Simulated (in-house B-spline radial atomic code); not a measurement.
# PBE hybrid excitations of the bohrium ion Bh⁷⁺

Method: PBE hybrid with 1 exact exchange. Computed with an all-electron radial atomic-structure program (B-spline basis): linear response of the closed shell [Rn] 5f14 with the functional's adiabatic kernel; scalar-relativistic (spin-free one-electron X2C), finite nucleus, no spin-orbit coupling, no double excitations, S, P, D and F terms only; shells from n = 4 respond. Only terms of natural parity with L up to 3 were computed.

Spin-orbit coupling is strong here, so these LS terms don't match observed levels.

Command:
```bash
python run_td.py task.json out
```
Settings (radii: box in bohr, nucleus in fm):
```
Z                        107
electrons                100
configuration            [Rn] 5f14
hamiltonian              x2c
method                   pbeh
box_radius               12.81
exact_exchange_fraction  1
rms_radius               5.97332
intervals                68
```

Cost of the run: 13 s on 1 thread of Arm Neoverse N1, with other jobs on the host.

The lowest states, in the order of their Tamm-Dancoff energies; the method's threshold (minus the highest occupied level) is 136.63 eV. Labels give the largest channel, * marks a mixed state, and oscillator strengths are full-response dipole values. Semilocal kernels can invert the small singlet-triplet splittings of Rydberg terms. Energies in eV:

| state | full response | Tamm-Dancoff | oscillator strength |
| --- | --- | --- | --- |
| 5f → 6d 3P | 42.79 | 42.99 | - |
| 5f → 6d 3F | 44.75 | 44.94 | - |
| 5f → 6d 1P | 45.85 | 46.04 | 0.0591 |
| 5f → 6d 1F | ? | ? | - |
| 6p → 6d 3P | 46.97 | 47.08 | - |
| 6p → 6d 3F | 48.21 | 48.37 | - |
| 6p → 6d 1F | 50.01 | 50.11 | - |
| 5f → 7s 3F | 55.22 | 55.24 | - |
| 5f → 7s 1F | ? | ? | - |
| 6p → 6d 1P* | 56.40 | 57.48 | 4.49 |

**Question.** Where does 5f → 6d 1F lie?

**Answer.** At 46.22 eV in full response, 46.24 eV in Tamm-Dancoff.

**Question.** Where does 5f → 7s 1F lie?

**Answer.** At 55.53 eV in full response, 55.55 eV in Tamm-Dancoff.

**Question.** How large is the singlet-triplet splitting of 5f → 6d (P terms) in Tamm-Dancoff?

**Answer.** 3.05 eV, from the unrounded values.

**Question.** What polarisabilities and dispersion coefficient does the method give?

**Answer.** Dipole 2.433 bohr³, quadrupole 2.739 bohr⁵, C6 12.54 hartree·bohr⁶ for two such species.
